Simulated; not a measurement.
All values below come from PBE-D3(BJ)/def2-SVP run with an electronic-structure code. No frequencies were computed at this level.

Input:
```yaml
crystal:
  periodic: [false, false, false]
  atoms:
    - { symbol: Mg, position_ang: [0.000114, -0.000161, -0.000507] }
    - { symbol: N, position_ang: [1.96559, -0.000281, -0.001141] }
    - { symbol: N, position_ang: [2.362543, 2.361729, -0.000038] }
    - { symbol: C, position_ang: [2.748336, 1.105704, 0.000045] }
    - { symbol: C, position_ang: [2.747693, -1.106638, -0.000612] }
    - { symbol: C, position_ang: [4.144927, 0.703123, 0.001444] }
    - { symbol: C, position_ang: [4.14458, -0.704757, 0.001057] }
    - { symbol: C, position_ang: [5.333109, 1.415272, 0.003358] }
    - { symbol: C, position_ang: [5.332155, -1.417867, 0.00247] }
    - { symbol: C, position_ang: [6.515386, 0.694943, 0.004864] }
    - { symbol: C, position_ang: [6.514977, -0.698395, 0.00441] }
    - { symbol: H, position_ang: [5.324989, 2.493743, 0.003751] }
    - { symbol: H, position_ang: [5.323064, -2.49631, 0.002109] }
    - { symbol: H, position_ang: [7.459424, 1.220126, 0.006478] }
    - { symbol: H, position_ang: [7.45867, -1.224144, 0.005628] }
    - { symbol: N, position_ang: [0.000235, 1.965753, -0.000128] }
    - { symbol: N, position_ang: [-2.361786, 2.362842, 0.000135] }
    - { symbol: C, position_ang: [-1.105709, 2.748421, -0.00007] }
    - { symbol: C, position_ang: [1.106608, 2.747766, -0.000323] }
    - { symbol: C, position_ang: [-0.703087, 4.14515, -0.00032] }
    - { symbol: C, position_ang: [0.704788, 4.144754, -0.000572] }
    - { symbol: C, position_ang: [-1.415304, 5.33326, -0.000419] }
    - { symbol: C, position_ang: [1.41782, 5.332352, -0.001009] }
    - { symbol: C, position_ang: [-0.695013, 6.515587, -0.000864] }
    - { symbol: C, position_ang: [0.698313, 6.515135, -0.001183] }
    - { symbol: H, position_ang: [-2.493767, 5.325278, -0.000182] }
    - { symbol: H, position_ang: [2.496287, 5.323269, -0.001241] }
    - { symbol: H, position_ang: [-1.220081, 7.459665, -0.000967] }
    - { symbol: H, position_ang: [1.224006, 7.458896, -0.001578] }
    - { symbol: N, position_ang: [-1.965723, 0.000707, -0.002185] }
    - { symbol: N, position_ang: [-2.362712, -2.361494, -0.003821] }
    - { symbol: C, position_ang: [-2.748221, -1.105375, -0.003256] }
    - { symbol: C, position_ang: [-2.747982, 1.106922, -0.000615] }
    - { symbol: C, position_ang: [-4.144987, -0.702979, -0.002549] }
    - { symbol: C, position_ang: [-4.144862, 0.704875, -0.0005] }
    - { symbol: C, position_ang: [-5.332844, -1.415638, -0.003168] }
    - { symbol: C, position_ang: [-5.332715, 1.417503, 0.001472] }
    - { symbol: C, position_ang: [-6.515366, -0.695736, -0.00137] }
    - { symbol: C, position_ang: [-6.515266, 0.697603, 0.00106] }
    - { symbol: H, position_ang: [-5.324205, -2.494105, -0.005086] }
    - { symbol: H, position_ang: [-5.324336, 2.495987, 0.003437] }
    - { symbol: H, position_ang: [-7.459378, -1.220976, -0.0018] }
    - { symbol: H, position_ang: [-7.459132, 1.223091, 0.002763] }
    - { symbol: N, position_ang: [-0.000557, -1.965543, -0.003077] }
    - { symbol: N, position_ang: [2.361584, -2.362539, -0.001032] }
    - { symbol: C, position_ang: [1.10547, -2.748149, -0.002008] }
    - { symbol: C, position_ang: [-1.106828, -2.747742, -0.003283] }
    - { symbol: C, position_ang: [0.703054, -4.144793, -0.001455] }
    - { symbol: C, position_ang: [-0.704842, -4.144621, -0.002241] }
    - { symbol: C, position_ang: [1.415538, -5.332745, 0.000275] }
    - { symbol: C, position_ang: [-1.417615, -5.332392, -0.001245] }
    - { symbol: C, position_ang: [0.695499, -6.515186, 0.001279] }
    - { symbol: C, position_ang: [-0.697829, -6.515048, 0.000558] }
    - { symbol: H, position_ang: [2.494003, -5.324229, 0.000906] }
    - { symbol: H, position_ang: [-2.496066, -5.323733, -0.001725] }
    - { symbol: H, position_ang: [1.220882, -7.459088, 0.002807] }
    - { symbol: H, position_ang: [-1.223333, -7.458892, 0.001563] }
basis:
  gaussian: { orbitals: def2-svp }
hamiltonian:
  xc: pbe
  dispersion: d3bj
relax:
  max_steps: 150
  f_tol: 0.02
scf:
  lower_state_search: light
```

Output:

```
Functional definition: PBE
7539 factors; their error is unknown
mean field evaluation 1: about -50674.1476 eV, gradient 1.4e2 eV
mean field evaluation 2: about -50641.4917 eV, gradient 1.8e2 eV
mean field evaluation 4: about -50721.1212 eV, gradient 2.2e1 eV
mean field evaluation 8: about -50722.5902 eV, gradient 2.1e-1 eV
mean field evaluation 16: about -50722.0495 eV, gradient 3.2e-2 eV
mean field -50722.04944615 eV, -1864.0009365060 hartree, gradient 2.1e-5 eV, S^2 0.000000; 0 other end points of the search recorded, 0 dependent functions left out
reference -50722.04953314 eV, -1864.0009397030 hartree; 138, 138 occupied and 520, 520 virtual orbitals, 7539 factors
relax step   1: F+E_penalty+E_count = -50724.61885587 eV  Δ(F+E_penalty+E_count) = +0.000e0 eV  max|allowed force component| = 7.778e-1 eV/Å  Δτ_max = 0.0000 Å  (44 SCF iters, accepted)
these checks for a lower state are left out or cut short: starts, cluster_reference, orbital_swaps, neighbouring_geometries, increment
7539 factors; their error is unknown
mean field evaluation 32: about -50722.7101 eV, gradient 9.7e-1 eV
mean field -50722.71212654 eV, -1864.0252895613 hartree, gradient 2.4e-5 eV, S^2 0.000000; 0 other end points of the search recorded, 0 dependent functions left out
reference -50722.71221492 eV, -1864.0252928091 hartree; 138, 138 occupied and 520, 520 virtual orbitals, 7539 factors
relax step   2: F+E_penalty+E_count = -50725.27943486 eV  Δ(F+E_penalty+E_count) = -6.606e-1 eV  max|allowed force component| = 2.483e-1 eV/Å  Δτ_max = 0.0832 Å  (38 SCF iters, accepted)
these checks for a lower state are left out or cut short: starts, cluster_reference, orbital_swaps, neighbouring_geometries, increment
7539 factors; their error is unknown
mean field -50722.74934331 eV, -1864.0266572522 hartree, gradient 2.8e-5 eV, S^2 0.000000; 0 other end points of the search recorded, 0 dependent functions left out
reference -50722.74943265 eV, -1864.0266605356 hartree; 138, 138 occupied and 520, 520 virtual orbitals, 7539 factors
relax step   3: F+E_penalty+E_count = -50725.30970191 eV  Δ(F+E_penalty+E_count) = -3.027e-2 eV  max|allowed force component| = 1.631e-1 eV/Å  Δτ_max = 0.0778 Å  (38 SCF iters, accepted)
these checks for a lower state are left out or cut short: starts, cluster_reference, orbital_swaps, neighbouring_geometries, increment
7539 factors; their error is unknown
mean field -50722.78181172 eV, -1864.0278504443 hartree, gradient 1.7e-5 eV, S^2 0.000000; 0 other end points of the search recorded, 0 dependent functions left out
reference -50722.78190069 eV, -1864.0278537140 hartree; 138, 138 occupied and 520, 520 virtual orbitals, 7539 factors
relax step   4: F+E_penalty+E_count = -50725.34782753 eV  Δ(F+E_penalty+E_count) = -3.813e-2 eV  max|allowed force component| = 5.813e-2 eV/Å  Δτ_max = 0.0503 Å  (38 SCF iters, accepted)
these checks for a lower state are left out or cut short: starts, cluster_reference, orbital_swaps, neighbouring_geometries, increment
7539 factors; their error is unknown
mean field -50722.78229409 eV, -1864.0278681711 hartree, gradient 2.2e-5 eV, S^2 0.000000; 0 other end points of the search recorded, 0 dependent functions left out
reference -50722.78238306 eV, -1864.0278714407 hartree; 138, 138 occupied and 520, 520 virtual orbitals, 7539 factors
relax step   5: F+E_penalty+E_count = -50725.34812229 eV  Δ(F+E_penalty+E_count) = -2.948e-4 eV  max|allowed force component| = 3.716e-2 eV/Å  Δτ_max = 0.0027 Å  (40 SCF iters, accepted)
these checks for a lower state are left out or cut short: starts, cluster_reference, orbital_swaps, neighbouring_geometries, increment
7539 factors; their error is unknown
mean field evaluation 64: about -50722.7824 eV, gradient 2.2e-5 eV
mean field -50722.78239358 eV, -1864.0278718272 hartree, gradient 2.2e-5 eV, S^2 0.000000; 0 other end points of the search recorded, 0 dependent functions left out
reference -50722.78248255 eV, -1864.0278750968 hartree; 138, 138 occupied and 520, 520 virtual orbitals, 7539 factors
relax step   6: F+E_penalty+E_count = -50725.34817521 eV  Δ(F+E_penalty+E_count) = -5.292e-5 eV  max|allowed force component| = 2.515e-3 eV/Å  Δτ_max = 0.0007 Å  (38 SCF iters, accepted)
7539 factors; their error is unknown
mean field evaluation 96: about -50722.7824 eV, gradient 4.1e-5 eV
mean field -50722.78239358 eV, -1864.0278718272 hartree, gradient 2.2e-5 eV, S^2 0.000000; 1 other end points of the search recorded, 0 dependent functions left out
reference -50722.78248255 eV, -1864.0278750968 hartree; 138, 138 occupied and 520, 520 virtual orbitals, 7539 factors
Total energy: -50725.34826418 eV, -1864.1221658327 hartree
Atom 0 at     0.000007    -0.000008    -0.001153 Å, force    -0.000007     0.000016     0.000181 eV/Å
Atom 1 at     2.018746    -0.000435    -0.000197 Å, force     0.002515    -0.000018    -0.000158 eV/Å
Atom 2 at     2.404745     2.403719     0.000375 Å, force     0.000772     0.000749    -0.000057 eV/Å
Atom 3 at     2.809996     1.130106     0.000532 Å, force    -0.002219    -0.001974     0.000057 eV/Å
Atom 4 at     2.809524    -1.131308     0.000363 Å, force    -0.002239     0.001988     0.000121 eV/Å
Atom 5 at     4.216509     0.710278     0.001670 Å, force     0.000874     0.000553     0.000074 eV/Å
Atom 6 at     4.216215    -0.712067     0.001559 Å, force     0.000860    -0.000525     0.000204 eV/Å
Atom 7 at     5.418093     1.432621     0.002886 Å, force    -0.001175     0.000089     0.000011 eV/Å
Atom 8 at     5.417506    -1.434900     0.002665 Å, force    -0.001188    -0.000109    -0.000154 eV/Å
Atom 9 at     6.618667     0.705871     0.004019 Å, force     0.000220    -0.000286    -0.000614 eV/Å
Atom 10 at     6.618376    -0.708640     0.003890 Å, force     0.000230     0.000296    -0.000377 eV/Å
Atom 11 at     5.404310     2.532354     0.002927 Å, force     0.000556    -0.000174     0.000073 eV/Å
Atom 12 at     5.403282    -2.534628     0.002528 Å, force     0.000531     0.000177     0.000078 eV/Å
Atom 13 at     7.579545     1.242665     0.004865 Å, force     0.000008     0.000032     0.000270 eV/Å
Atom 14 at     7.579034    -1.245826     0.004642 Å, force     0.000005    -0.000042     0.000282 eV/Å
Atom 15 at     0.000433     2.018734    -0.000557 Å, force     0.000008     0.002479    -0.000263 eV/Å
Atom 16 at    -2.403720     2.404733    -0.001011 Å, force    -0.000719     0.000743    -0.000078 eV/Å
Atom 17 at    -1.130107     2.809984    -0.000818 Å, force     0.001964    -0.002190     0.000182 eV/Å
Atom 18 at     1.131305     2.809511    -0.000198 Å, force    -0.001987    -0.002223     0.000225 eV/Å
Atom 19 at    -0.710278     4.216499    -0.000698 Å, force    -0.000563     0.000868     0.000054 eV/Å
Atom 20 at     0.712066     4.216203    -0.000330 Å, force     0.000534     0.000846     0.000079 eV/Å
Atom 21 at    -1.432619     5.418084    -0.000881 Å, force    -0.000083    -0.001162    -0.000010 eV/Å
Atom 22 at     1.434901     5.417493    -0.000157 Å, force     0.000103    -0.001188     0.000023 eV/Å
Atom 23 at    -0.705868     6.618657    -0.000702 Å, force     0.000278     0.000214    -0.000420 eV/Å
Atom 24 at     0.708644     6.618365    -0.000355 Å, force    -0.000293     0.000228    -0.000358 eV/Å
Atom 25 at    -2.532353     5.404304    -0.001204 Å, force     0.000175     0.000551     0.000057 eV/Å
Atom 26 at     2.534629     5.403266     0.000079 Å, force    -0.000178     0.000536     0.000054 eV/Å
Atom 27 at    -1.242661     7.579536    -0.000981 Å, force    -0.000031     0.000011     0.000257 eV/Å
Atom 28 at     1.245831     7.579022    -0.000373 Å, force     0.000040     0.000009     0.000264 eV/Å
Atom 29 at    -2.018735     0.000418    -0.001504 Å, force    -0.002478     0.000006    -0.000132 eV/Å
Atom 30 at    -2.404734    -2.403732    -0.001696 Å, force    -0.000790    -0.000753    -0.000023 eV/Å
Atom 31 at    -2.809990    -1.130121    -0.001614 Å, force     0.002212     0.002005     0.000243 eV/Å
Atom 32 at    -2.809508     1.131291    -0.001205 Å, force     0.002209    -0.001951    -0.000027 eV/Å
Atom 33 at    -4.216505    -0.710286    -0.001380 Å, force    -0.000866    -0.000540     0.000033 eV/Å
Atom 34 at    -4.216199     0.712059    -0.001088 Å, force    -0.000849     0.000549    -0.000022 eV/Å
Atom 35 at    -5.418101    -1.432610    -0.001281 Å, force     0.001162    -0.000108    -0.000100 eV/Å
Atom 36 at    -5.417478     1.434911    -0.000654 Å, force     0.001176     0.000080     0.000030 eV/Å
Atom 37 at    -6.618665    -0.705842    -0.000869 Å, force    -0.000232     0.000280     0.000001 eV/Å
Atom 38 at    -6.618359     0.708669    -0.000520 Å, force    -0.000207    -0.000292    -0.000422 eV/Å
Atom 39 at    -5.404343    -2.532344    -0.001530 Å, force    -0.000533     0.000171     0.000029 eV/Å
Atom 40 at    -5.403231     2.534639    -0.000420 Å, force    -0.000546    -0.000179     0.000030 eV/Å
Atom 41 at    -7.579551    -1.242623    -0.000834 Å, force    -0.000006    -0.000043     0.000112 eV/Å
Atom 42 at    -7.579010     1.245869    -0.000221 Å, force    -0.000013     0.000029     0.000099 eV/Å
Atom 43 at    -0.000418    -2.018748    -0.001158 Å, force    -0.000006    -0.002511    -0.000027 eV/Å
Atom 44 at     2.403734    -2.404749     0.000082 Å, force     0.000733    -0.000773    -0.000029 eV/Å
Atom 45 at     1.130121    -2.810002    -0.000601 Å, force    -0.001985     0.002233     0.000103 eV/Å
Atom 46 at    -1.131292    -2.809521    -0.001452 Å, force     0.001964     0.002226     0.000079 eV/Å
Atom 47 at     0.710285    -4.216516    -0.000611 Å, force     0.000547    -0.000878     0.000135 eV/Å
Atom 48 at    -0.712059    -4.216213    -0.001166 Å, force    -0.000523    -0.000855     0.000241 eV/Å
Atom 49 at     1.432613    -5.418110    -0.000027 Å, force     0.000100     0.001161    -0.000092 eV/Å
Atom 50 at    -1.434907    -5.417494    -0.001153 Å, force    -0.000095     0.001177    -0.000130 eV/Å
Atom 51 at     0.705849    -6.618677    -0.000017 Å, force    -0.000281    -0.000224    -0.000460 eV/Å
Atom 52 at    -0.708662    -6.618373    -0.000584 Å, force     0.000299    -0.000220    -0.000331 eV/Å
Atom 53 at     2.532347    -5.404347     0.000384 Å, force    -0.000170    -0.000535     0.000071 eV/Å
Atom 54 at    -2.534635    -5.403254    -0.001605 Å, force     0.000176    -0.000537     0.000071 eV/Å
Atom 55 at     1.242632    -7.579561     0.000315 Å, force     0.000042    -0.000003     0.000233 eV/Å
Atom 56 at    -1.245859    -7.579026    -0.000677 Å, force    -0.000035    -0.000007     0.000226 eV/Å
Dipole moment:    -0.000008     0.000009     0.000064 e Å
```

Cost: very roughly 9 core-minutes.
